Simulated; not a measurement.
All-electron atom: P VII in 1s1 2s2 2p6 (not the ground configuration). Calculated with a radial shooting solver on a logarithmic mesh with Libxc functionals: scalar-relativistic Kohn-Sham, PBEsol, spin-polarised, spherical densities, finite nucleus; open shells are filled with parallel spins first; Fermi nuclear charge, rms radius 3.1889 fm.

Unscreened Slater integrals over Kohn-Sham orbitals (hartree). They are taken over the spin-up orbitals.

integral     value
F0(2p,2p)   2.1047
F2(2p,2p)  0.97832
F0(2p,2s)   1.9595
G1(2p,2s)   1.1445
F0(2p,1s)   2.9269
G1(2p,1s)  0.45696
F0(2s,2s)   1.8642
F0(2s,1s)   2.6272
G0(2s,1s)  0.22308
F0(1s,1s)   9.2908

Run time: the calculation behind this needed 0.09 s (wall time) on one thread (processor not recorded).
